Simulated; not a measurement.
Computed with an electronic-structure code on PBE0-D4/def2-TZVP structures; ΔE is electronic, products minus reactants. CBS: MP2 limit from def2 TZ/QZ plus the TZ coupled-cluster correction, frozen cores. This one scheme is used for every species. Functionals use def2-TZVPP. HSE06 is defined as in plane-wave codes. Each species was taken in one conformer, which may not be the lowest.

`C=N[SiH2]Cl` + `CNC(C)C` → `CC(C)N(C)[SiH2]Cl` + `C=N`  (ligand exchange at the Si–N bond)

CCSD(T)/CBS gives -0.18 eV.

Problem. Another level gave -0.14 eV. Which?
A. BLYP/def2-TZVPP
B. CAM-B3LYP/def2-TZVPP
C. HSE06-D4/def2-TZVPP
D. MP2/def2-TZVPP

Solution. C. HSE06-D4 -0.14, BLYP -0.01, MP2/def2-TZVPP -0.20, CAM-B3LYP -0.07 eV.

Largest T1 diagnostic among the species: 0.012.

At CCSD(T), def2-SVP lies −0.06 eV from the extrapolated value and def2-TZVPP −0.02 eV. The D4 term adds −0.12 eV with B3LYP and −0.08 eV with PBE0; it sums over pairs of atoms, weighted by their polarisabilities, and B3LYP, whose exchange is more repulsive, gets the larger term. From BLYP to BHLYP (50 % exact exchange), in def2-TZVPP and without D4, ΔE moves by −0.03 eV.

B3LYP here is the variant with VWN-RPA as its local correlation; programs differ in this.

CCSD(T)/CBS has its own doubt, a few kJ/mol and more with outer-core shells, so smaller differences from it don't rank the levels.

Wall times of runs on species here (5 to 19 atoms): CCSD(T)/def2-SVP single point (4 runs), 0.6 to 8.5 s each on 2 to 4 threads, plus one NVIDIA H100 GPU for one of the runs; PBE0-D4/def2-TZVP vibrational analysis (3 runs), 11 s to 3.5 min each on 2 to 4 threads. The processor was Arm Neoverse V1 (where recorded). Some hosts and some GPUs were shared, and the program was a development build.
